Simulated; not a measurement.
Consider the ligand exchange at the Al–I bond: `C[CH2][AlH][I]` + H₂Te → `C[CH2][AlH][TeH]` + HI.

Calculated with an electronic-structure code (gas phase, PBE0-D4/def2-TZVP geometries, no zero-point term in ΔE). CCSD(T)/CBS is the MP2 limit (def2-TZVPP, def2-QZVPP) plus CCSD(T) − MP2 in def2-TZVPP, frozen cores. DFT in def2-TZVPP. B3LYP here is the variant with VWN-RPA as its local correlation; programs differ in this. Elements past krypton have def2 core potentials. For I, Te outer-core shells are correlated without core-valence functions, which leaves a few kJ/mol of doubt a bond. Each species was taken in one conformer, which may not be the lowest.

Is it downhill or uphill in electronic energy at CCSD(T)/CBS, and by how much? (Best estimate.)

The program gave: Uphill: ΔE = +34.6 kJ/mol.

What do these levels give: PBE-D4, r2SCAN-D4, B3LYP-D4, ωB97X-V, ωB97M-V, r2SCAN, PBE0, HF/def2-TZVPP, MP2/def2-TZVPP, SCS-MP2/def2-TZVPP, CCSD(T)/def2-TZVPP, SCS-MP2/def2-QZVPP? (An estimate is asked.)

The calculation gave: PBE-D4 29.9, r2SCAN-D4 34.9, B3LYP-D4 34.5, ωB97X-V 37.5, ωB97M-V 37.7, r2SCAN 35.4, PBE0 34.3, HF/def2-TZVPP 45.9, MP2/def2-TZVPP 35.0, SCS-MP2/def2-TZVPP 36.3, CCSD(T)/def2-TZVPP 33.9, SCS-MP2/def2-QZVPP 36.8 kJ/mol.

Largest T1 diagnostic among the species: 0.010.

In def2-TZVPP, CCSD(T) changes the Hartree–Fock value by −12.1 kJ/mol (the triples alone add −1.8 kJ/mol) and MP2 changes it by −10.9 kJ/mol.

Wall times of runs on species here (2 to 11 atoms): B97M-V/def2-TZVPP single point (2 runs), 0.9 s each on 2 threads; CCSD(T)/def2-TZVPP single point (4 runs), 0.75 s to 3 min each on 2 to 4 threads. They ran on Arm Neoverse V1 or Arm Neoverse V2 (where recorded). Some hosts were shared, and the program was a development build.
